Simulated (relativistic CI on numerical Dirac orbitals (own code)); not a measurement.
**Slater and spin-orbit integrals, Ra XXXVI**

Calculated at this level of theory: Dirac-Coulomb-Breit CI, separate exchange-only KLI orbitals for each configuration, model QED (radiative potential, 1s self-energy scaled to tabulated hydrogen-like ionisation energies), unscaled Slater integrals (own radial code, finite nucleus).

Slater integrals F^k, G^k are unscaled and averaged over j, outside the closed core [Ar] 3d10 4p6 4d10; ζ comes from projecting the Hamiltonian with its Breit term on Σ l·s of the shell.

- 4s2 4f7: F^2(4f,4f) = 308700, F^4(4f,4f) = 201370, F^6(4f,4f) = 147300, ζ(4f) = 22926 cm⁻¹; <r>(4f) = 0.3403, <r^2>(4f) = 0.1325 (bohr units).
- 4s2 4f6 5s: F^2(4f,4f) = 311240, F^4(4f,4f) = 203130, F^6(4f,4f) = 148630, ζ(4f) = 23356, G^3(4f,5s) = 41817 cm⁻¹; <r>(4f) = 0.3379, <r^2>(4f) = 0.1307, <r>(5s) = 0.6107, <r^2>(5s) = 0.416 (bohr units).
- 4s2 4f5 5s2: F^2(4f,4f) = 313950, F^4(4f,4f) = 205010, F^6(4f,4f) = 150050, ζ(4f) = 23790 cm⁻¹; <r>(4f) = 0.3355, <r^2>(4f) = 0.1287 (bohr units).

Averages of the first 5 configurations, taken without configuration mixing, which lowers the lowest level and can move excited configurations by several eV; other configurations of the list can lie among them:

| Configuration | Parity | States | Average energy above the lowest level (eV) |
| --- | --- | --- | --- |
| 4s2 4f7 | odd | 3432 | 44.5 |
| 4s2 4f6 5s | even | 6006 | 281.2 |
| 4s2 4f5 5s2 | odd | 2002 | 531.4 |
| 4s 4f8 | even | 6006 | 981.3 |
| 4f9 | odd | 2002 | 1921.2 |

The calculation behind this took 0.59 s of wall time on one thread (processor not recorded).
